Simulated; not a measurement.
Calculated with an electronic-structure code (gas phase, PBE0-D4/def2-TZVP geometries, no zero-point term in ΔE). CCSD(T)/CBS adds triple-zeta CCSD(T) − MP2 to the extrapolated MP2 energy (def2 sets, frozen cores). This one scheme is used for every species. Functionals use def2-TZVPP. One conformer a species, not always the lowest.

`F[SiH2]C[SiH2]Cl` + `NBO` → `NBOC[SiH2]F` + `[SiH3]Cl`  (substitution at a C–Si bond)

Question: Is it downhill or uphill in electronic energy at CCSD(T)/CBS, and by how much? (Best estimate.)

Answer: Computed: Uphill: ΔE = +30.8 kcal/mol.

Question: What do these levels give: PBE0-D4, ωB97M-V, PBE, PBE0, HF/def2-TZVPP, MP2/def2-TZVPP, SCS-MP2/def2-TZVPP, CCSD/def2-TZVPP, CCSD(T)/def2-TZVPP, HF/def2-QZVPP, MP2/CBS(def2), CCSD/CBS(def2)? (An estimate is asked.)

Answer: The calculation gave: PBE0-D4 31.0, ωB97M-V 30.4, PBE 29.6, PBE0 30.6, HF/def2-TZVPP 27.3, MP2/def2-TZVPP 32.3, SCS-MP2/def2-TZVPP 30.1, CCSD/def2-TZVPP 29.8, CCSD(T)/def2-TZVPP 30.0, HF/def2-QZVPP 27.3, MP2/CBS(def2) 33.1, CCSD/CBS(def2) 30.6 kcal/mol.

Largest T1 diagnostic among the species: 0.012.

From PBE to PBE0 (25 % exact exchange), in def2-TZVPP and without D4, ΔE moves by +1.0 kcal/mol. In def2-TZVPP, CCSD(T) changes the Hartree–Fock value by +2.7 kcal/mol (the triples alone add +0.2 kcal/mol) and MP2 changes it by +5.0 kcal/mol.

Wall-clock times of runs on species here (5 to 13 atoms): PBE0-D4/def2-TZVPP single point (4 runs), 1.1 to 3.2 s each on 2 to 4 threads, plus one NVIDIA H100 GPU for one of the runs; PBE0-D4/def2-TZVP vibrational analysis (3 runs), 13 s to 2.2 min each on 2 to 4 threads. They ran on AMD EPYC 7R13 or Arm Neoverse V2 (where recorded). Some hosts and some GPUs were shared with other jobs. The program was a development build.
